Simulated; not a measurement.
The numbers below are computed, except where a source is named.
Q: The table gives one normalised radial function P(r) = r R(r) of U2+ in [Xe] 4f14 5d10 5f4 6p6 6d2 (r in bohr). Level of theory: scalar-relativistic Kohn-Sham, BLYP, spin-polarised, spherical densities, finite nucleus; open shells are filled with parallel spins first (spin-orbit coupling, left out, can overturn this in heavy ions); Fermi nuclear charge, rms radius 5.8571 fm (a radial shooting solver on a logarithmic mesh with Libxc functionals).

r,P
0.002973,0.0005
0.003461,0.0007
0.004062,0.0010
0.004729,0.0016
0.005505,0.0023
0.006409,0.0034
0.007521,0.0052
0.008755,0.0077
0.01019,0.0113
0.01187,0.0165
0.01392,0.0244
0.01621,0.0351
0.01887,0.0500
0.02197,0.0703
0.02578,0.0992
0.03001,0.1352
0.03494,0.1805
0.041,0.2383
0.04774,0.3011
0.05557,0.3671
0.06469,0.4284
0.07592,0.4745
0.08838,0.4844
0.1029,0.4441
0.1198,0.3395
0.1406,0.1553
0.1636,-0.0768
0.1905,-0.3305
0.2236,-0.5621
0.2603,-0.6836
0.303,-0.6556
0.3527,-0.4559
0.4139,-0.0848
0.4819,0.3515
0.561,0.7742
0.6531,1.0903
0.7664,1.2400
0.8922,1.1978
1.039,1.0169
1.209,0.7659
1.419,0.5004
1.652,0.2948
1.923,0.1523
2.257,0.0651
2.627,0.0246
3.058,0.0078
3.561,0.0020
4.178,0.0004
4.864,0.0001
5.663,0.0000
6.592,0.0000
7.736,0.0000
9.006,0.0000

Which n and l does it have? It may be an empty orbital.

A: n = 5, l = 2: the number of nodes gives n - l - 1 = 2, the rise at small r (about r^(l+1), flatter next to the nucleus through relativity) gives l, and the extent must fit the shell. The curve is that of 5d down; the table hardly tells the two spins apart. 5d down: eigenvalue -113.67 eV, 2 radial nodes at r = 0.156, 0.427 bohr, <r> = 0.882 bohr, 90 % of the charge inside 1.28 bohr.

Cost: the run behind this took 0.25 s on one thread (processor not recorded).
